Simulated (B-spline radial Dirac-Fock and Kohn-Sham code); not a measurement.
## Photoemission from U at 4000 eV, detector at θ = 54.7°, φ = 180°

System: the free uranium atom, configuration 1s2 2s2 2p6 3s2 3p6 3d10 4s2 4p6 4d10 4f14 5s2 5p6 5d10 5f3 6s2 6p6 6d1 7s2. Level of theory: Dirac-Hartree-Slater photoionisation with a Latter tail; cross sections with all multipoles, angular parameters from the dipole term and its interference with E2; a radial finite-basis atomic code. Thresholds are tabulated edges, those marked * orbital energies of the model. For linearly polarised light dσ/dΩ = σ/(4π) [1 + β P₂(cos θ) + (δ + γ cos²θ) sin θ cos φ], with θ from the polarisation vector and φ the angle between the beam and the projection of the electron momentum on the plane normal to the polarisation. The dipole factor is 1 + βP₂ and the non-dipole term is the rest of the bracket. Open shells are filled statistically over j.

```
subshell  threshold (eV)  σ (kb)     β      γ       δ  dipole factor  non-dipole term  dσ/dΩ (kb/sr)
   3d3/2          3728.0     153  0.41  -0.20  -0.049          1.000           +0.094           13.3
   3d5/2          3552.0     212  0.70  -0.30  -0.044          1.001           +0.117           18.8
      4s          1439.0    7.58  1.76   0.62  -0.003          1.002           -0.166          0.504
   4p1/2          1271.0    9.51  1.63   0.23  -0.008          1.001           -0.055          0.716
   4p3/2          1043.0    23.4  1.60   0.02   0.000          1.001           -0.005           1.86
   4d3/2           778.3    25.8  1.35   0.04   0.039          1.001           -0.043           1.96
   4d5/2           736.2    35.3  1.37   0.11   0.035          1.001           -0.057           2.65
   4f5/2           388.2    13.1  1.06   0.68   0.161          1.001           -0.317          0.712
   4f7/2           377.4    16.2  1.03   0.71   0.162          1.001           -0.326          0.869
      5s           321.0    2.14  1.78   0.39  -0.004          1.002           -0.103          0.153
   5p1/2           257.0    2.49  1.71   0.08  -0.011          1.002           -0.013          0.196
   5p3/2           192.0    5.64  1.68  -0.03   0.001          1.001           +0.008          0.453
   5d3/2           102.8    4.83  1.43   0.12   0.040          1.001           -0.065          0.360
   5d5/2           94.20    6.53  1.40   0.19   0.035          1.001           -0.080          0.479
   5f5/2           8.23*   0.254  1.07   0.71   0.154          1.001           -0.319         0.0138
   5f7/2           7.24*   0.306  1.04   0.74   0.155          1.001           -0.328         0.0164
      6s          51.67*   0.453  1.79   0.34  -0.004          1.002           -0.091         0.0329
   6p1/2          33.53*   0.448  1.72   0.06  -0.011          1.002           -0.007         0.0355
   6p3/2          23.99*   0.924  1.69  -0.04   0.001          1.001           +0.009         0.0743
   6d3/2           4.31*  0.0351  1.44   0.13   0.039          1.001           -0.068        0.00260
   6d5/2           3.72*  0.0427  1.41   0.20   0.035          1.001           -0.083        0.00312
      7s           5.54*  0.0464  1.79   0.34  -0.004          1.002           -0.089        0.00337
```

Values without a named source are computed, but for edge energies of neutral atoms, which are taken from tables.
